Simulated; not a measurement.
Reactions of `[CH3][GeH2][C](=N)F`.

Program: an electronic-structure code. Geometries: PBE0-D4/def2-TZVP. ΔE: electronic, gas phase. CCSD(T)/CBS adds triple-zeta CCSD(T) − MP2 to the extrapolated MP2 energy (def2 sets, frozen cores). This one scheme is used for every species, atoms too. For atomizations the MP2-based limit and the directly extrapolated one differ by several kJ/mol either way, and by 10 to 25 for some Ge, Se and Sn compounds, so smaller differences from it don't rank the levels. DFT in def2-TZVPP. Open shells (•) are unrestricted, without spin–orbit coupling. Spin–orbit coupling would lower the free atoms: a little for C, F; clearly for Ge. Elements past krypton have def2 core potentials. Bonds to Ge, I are less sure, by a few kJ/mol each and by 10 to 20 or more in all where they break to atoms, as the def2 sets lack core-valence functions. Scalar relativity is left out up to krypton. One conformer a species, not always the lowest.

```csv
reaction,CCSD(T)/CBS(def2) (kcal/mol)
`[CH3][GeH2][C](=N)F` → `N[C]1(F)[CH2][GeH2]1`,?
`[CH3][GeH2][C](=N)F` + HCl → `N=C(F)Cl` + `[CH3][GeH3]`,?
`[CH3][GeH2][C](=N)F` → `C[N](C)[Ge][F]`,-40.5
`[CH3][GeH2][C](=N)F` → 2 C• + F• + Ge• + 6 H• + N•,?
`[CH3][GeH2][C](=N)F` + H₂ → `[CH3][GeH2][CH]=N` + H–F,-12.5
`[CH3][GeH2][C](=N)F` + H₂S → `[CH3][GeH2][SH]` + `N=CF`,-14.5
`[CH3][GeH2][C](=N)F` + HCl → `[CH3][GeH2][C](=N)Cl` + H–F,-1.4
`[CH3][GeH2][C](=N)F` + HI → `[CH3][GeH2][I]` + `N=CF`,-25.2
`[CH3][GeH2][C](=N)F` + `[AlH2][SH]` → `C[S][AlH2]` + `N=[C](F)[GeH3]`,13.5
`[CH3][GeH2][C](=N)F` + `C#CO` → `C#C[O][GeH2][CH3]` + `N=CF`,-15.4
```

Q: Fill in the missing values. (Best estimate.)

A: the program gave: `[CH3][GeH2][C](=N)F` → `N[C]1(F)[CH2][GeH2]1`: +24.2 kcal/mol; `[CH3][GeH2][C](=N)F` + HCl → `N=C(F)Cl` + `[CH3][GeH3]`: +11.4 kcal/mol; `[CH3][GeH2][C](=N)F` → 2 C• + F• + Ge• + 6 H• + N•: +940.5 kcal/mol.

Largest T1 diagnostic: 0.015, for `C[N](C)[Ge][F]`.

Wall times of runs on species here (2 to 11 atoms): PBE0-D4/def2-TZVPP single point (20 runs), 0.05 to 4.3 s each on 2 to 4 threads; PBE0-D4/def2-TZVP relaxation (20 runs), 0.15 to 53 s each on 2 to 4 threads; CCSD(T)/def2-TZVPP single point (20 runs), 0.1 s to 5.4 min each on 2 to 4 threads, plus one NVIDIA H100 GPU for 2 of the runs; PBE0-D4/def2-TZVP vibrational analysis (17 runs), 0.15 s to 3.5 min each on 2 to 4 threads. They ran on various AMD EPYC, Arm Neoverse and Intel Xeon processors (where recorded). Some hosts and some GPUs were shared, and the program was a development build.
